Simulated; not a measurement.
A geometry optimisation was started from the structure below. C5H6, drawn as C=C[C@H]1[C]C1.

```xyz
11

C      1.9338    -0.1377     0.0627
C     -1.0565    -0.9884     0.8750
C     -1.7553     0.1921     0.2256
C     -0.4821    -0.3638    -0.3827
C      0.7502     0.4502    -0.1237
H      2.8201     0.4660     0.2283
H      2.0268    -1.2196     0.0521
H     -1.6551     1.1334     0.8070
H     -2.6844    -0.0898    -0.3119
H     -0.5861    -0.9770    -1.3024
H      0.6885     1.5346    -0.1300
```
Charge 0, spin multiplicity 1.

### Question
Describe the outcome of relaxing it with PBE0-D3(BJ)/def2-TZVP, restricted.

### Answer
After 22 energy evaluations the energy has fallen by 25.35 kJ/mol and the intended bonds are there. The end point (C1): minimum.

Final geometry:
```xyz
11

C      1.9832    -0.0800    -0.2433
C     -1.4231    -0.6117     1.1380
C     -1.7864     0.2415    -0.0090
C     -0.4599    -0.4296    -0.0057
C      0.7984     0.2938     0.2245
H      2.8737     0.5010    -0.0382
H      2.1016    -0.9736    -0.8468
H     -1.8648     1.3014     0.2312
H     -2.5762    -0.1066    -0.6687
H     -0.3688    -1.3340    -0.6063
H      0.7221     1.1977     0.8243
```

Another start of this set ends 294.8 kJ/mol lower at this level (C=C=CC=C; Cs). On the way the run lingered on a plateau 9.01 kJ/mol above its end. The multiplicity was held at 1; other spin states were not compared, and one may lie lower. Bonds are judged by distance (1.2 times the sum of covalent radii, 1.32 for bridging hydrogen, 1.5 where pieces are held stiffly; atoms across a flat four-ring of two O, N, S or halogen bridges, and doubly bridged s-block atoms, are not joined).
